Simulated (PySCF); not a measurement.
Cartesian coordinates in Å; atom numbers follow the order of the lines, from 1:
```xyz
14

W     0.000   -0.002   -0.401
C    -0.008   -0.007    1.808
C    -0.011   -0.010    3.037
H    -0.015   -0.013    4.111
C     0.005    0.001   -2.419
O     0.007    0.001   -3.582
C     2.055   -0.018   -0.330
O     3.205   -0.026   -0.288
C    -2.055    0.014   -0.341
O    -3.206    0.023   -0.305
C     0.017    2.053   -0.329
O     0.027    3.203   -0.285
C    -0.016   -2.057   -0.336
O    -0.024   -3.208   -0.296
```

Total charge -1.

Geometry: PBE0-D3(BJ)/def2-SVP; GIAO shifts from PySCF 2.14, gas phase, scalar relativity only through the core potential, averaged over equivalent atoms.

At PBE0/pcSseg-1 (def2-TZVP on W) (249 basis functions, 2.6 min wall time on 1 thread of an Arm Neoverse N1, shared host):
```
         atoms  δ (ppm)
            C5    219.8
 C7/C9/C11/C13    219.4
            C2    115.7
            C3     93.6
            H4     0.92
O8/O10/O12/O14    397.9
            O6    391.1
```

References, each an isolated molecule treated in the same way: ¹³C (184.41 ppm), ¹H (31.27 ppm) against TMS; ¹⁷O (334.56 ppm) vs H2O.

Question: Predict the values at B3LYP/pcSseg-1 (def2-TZVP on W) on the same geometry.

Answer: 
| atoms | δ at B3LYP/pcSseg-1 (def2-TZVP on W) | change |
| --- | --- | --- |
| C5 | 220.4 | +0.6 |
| C7/C9/C11/C13 | 219.0 | -0.4 |
| C2 | 115.7 | +0.0 |
| C3 | 89.8 | -3.8 |
| H4 | 0.81 | -0.11 |
| O8/O10/O12/O14 | 398.3 | +0.4 |
| O6 | 393.7 | +2.6 |

Scale: ¹³C (179.24 ppm) and ¹H (31.38 ppm) against TMS; ¹⁷O (334.04 ppm) against H2O (reference shieldings calculated alike).

The largest change is at C3 (carbon bonded to C, H). Cost: 249 basis functions, 110 s wall time on 1 thread of an Arm Neoverse N1, shared host. The order of the carbon signals is the same at both levels.

W is described by an effective core potential, so it has no shielding of its own here; spin–orbit effects on the atoms bonded to it, which can be large, are absent, and the values of these neighbours are rough. Unscaled 17O shifts of doubly bonded oxygen tend to come out too high, by tens of ppm or more. Experimental scales use liquid or dissolved standards, which lie at an offset from isolated H2O (liquid H2O: subtract about 36 ppm).
